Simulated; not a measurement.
A set of 12 reactions (redistribution), with CCSD(T)/CBS values in kJ/mol:

| reaction | ΔE |
| --- | --- |
| `B[SiH2]O` + `B[SiH](F)C=C` → `B[SiH](B)F` + `C=C[SiH2]O` | -8.0 |
| `C[SiH](Cl)S[SiH2]Cl` + `BOC(C)F` → `C[SiH2]S[SiH](C)Cl` + `BOC(F)Cl` | 133.3 |
| `C[BH][ZnH]` + `OBCO` → `O[CH2][ZnH]` + `CBBO` | 50.6 |
| `NBO[SiH2]Cl` + `F[SiH](F)[O][GeH3]` → `NBO[SiH2]F` + `F[SiH](Cl)[O][GeH3]` | 5.9 |
| `C[O][Ga]([OH])[SH]` + `BCS` → `[OH][Ga]([SH])[SH]` + `BCOC` | -9.3 |
| `[CH3][Ge]([F])([F])[F]` + `C[SiH](O)[SiH3]` → `[CH3][Ge]([OH])([F])[F]` + `C[SiH](F)[SiH3]` | -25.7 |
| `[OH][GeH]([OH])[SiH3]` + `FC[SiH2]Br` → `[SiH3]C[SiH2]Br` + `[OH][GeH]([OH])[F]` | -199.8 |
| `[Cl][InH][SeH]` + `C[CH2][Mg][Cl]` → `[Cl][In]([Cl])[SeH]` + `C[CH2][MgH]` | 103.5 |
| `O[SiH2][SiH](S)Cl` + `C[SiH](N)Cl` → `O[SiH2][SiH2]S` + `N[SiH](Cl)CCl` | 177.1 |
| `O=C[BH][GeH3]` + `[CH3][SnH2][SiH2]O` → `O[SiH2][BH][GeH3]` + `[CH3][SnH2][CH]=O` | 57.8 |
| `[F][Zr]([F])([F])[SeH]` + `OBOCO` → `[OH][Zr]([F])([F])[SeH]` + `OBOCF` | 33.2 |
| `[SiH3]C[O][AlH][SiH3]` + `[SiH3]C[SiH2]Cl` → `[SiH3][CH2][AlH][SiH3]` + `[SiH3]CO[SiH2]Cl` | 36.8 |

Program: an electronic-structure code. Geometries: PBE0-D4/def2-TZVP. ΔE: electronic, gas phase. CCSD(T)/CBS is the MP2 limit (def2-TZVPP, def2-QZVPP) plus CCSD(T) − MP2 in def2-TZVPP, frozen cores. Functionals use def2-TZVPP. B3LYP here is the variant with VWN-RPA as its local correlation; programs differ in this. Elements past krypton have def2 core potentials. For Br, Ga, Ge, In, Mg, Se, Sn, Zr outer-core shells are correlated without core-valence functions, which leaves a few kJ/mol of doubt a bond. Scalar relativity is left out up to krypton. Each species was taken in one conformer, which may not be the lowest.

Give the mean, mean absolute and largest difference (level minus CCSD(T)/CBS, kJ/mol) for: PBE-D4, r2SCAN-D4, B3LYP-D4, PBE, r2SCAN, PBE0, B3LYP, HF/def2-TZVPP, MP2/def2-TZVPP, SCS-MP2/def2-TZVPP, CCSD/def2-TZVPP, HF/def2-QZVPP, HF/CBS(def2), CCSD/CBS(def2). (An estimate is asked.)

The calculation gave: 
```tsv
level	mean	mean absolute	largest
PBE-D4	0.6	7.9	26.2
r2SCAN-D4	1.0	4.0	7.9
B3LYP-D4	0.1	3.5	14.7
PBE	0.9	7.6	28.1
r2SCAN	1.1	4.0	7.9
PBE0	0.8	3.9	15.7
B3LYP	0.6	3.3	17.8
HF/def2-TZVPP	-1.0	6.3	-13.0
MP2/def2-TZVPP	-0.2	3.2	-18.0
SCS-MP2/def2-TZVPP	-0.7	2.2	-11.3
CCSD/def2-TZVPP	-0.7	1.6	-5.9
HF/def2-QZVPP	-0.7	6.3	-12.9
HF/CBS(def2)	-0.6	6.3	-12.8
CCSD/CBS(def2)	0.1	1.4	3.3
```

The largest T1 diagnostic in the set is 0.018, for `O=C[BH][GeH3]` (customary mark 0.02).

CCSD(T)/CBS is a level of theory with its own doubt, and the functionals carry their triple-zeta basis error, so these figures describe this set and don't rank the functionals.

Wall-clock times of runs on species here (5 to 15 atoms): PBE-D4/def2-TZVPP single point (48 runs), 0.8 to 15 s each on 2 to 4 threads, plus one NVIDIA H100 GPU for 2 of the runs; B3LYP-D4/def2-TZVPP single point (48 runs), 1.4 to 29 s each on 2 to 4 threads, plus one NVIDIA H100 GPU for 2 of the runs; MP2/def2-QZVPP single point (45 runs), 6 s to 1.7 min each on 2 to 4 threads, plus one NVIDIA H100 GPU for 4 of the runs; CCSD(T)/def2-TZVPP single point (46 runs), 1.7 s to 18 min each on 2 to 4 threads, plus one NVIDIA H100 GPU for 6 of the runs. They ran on various AMD EPYC, Arm Neoverse and Intel Xeon processors (where recorded). Some hosts and some GPUs were shared with other jobs. The program was a development build.
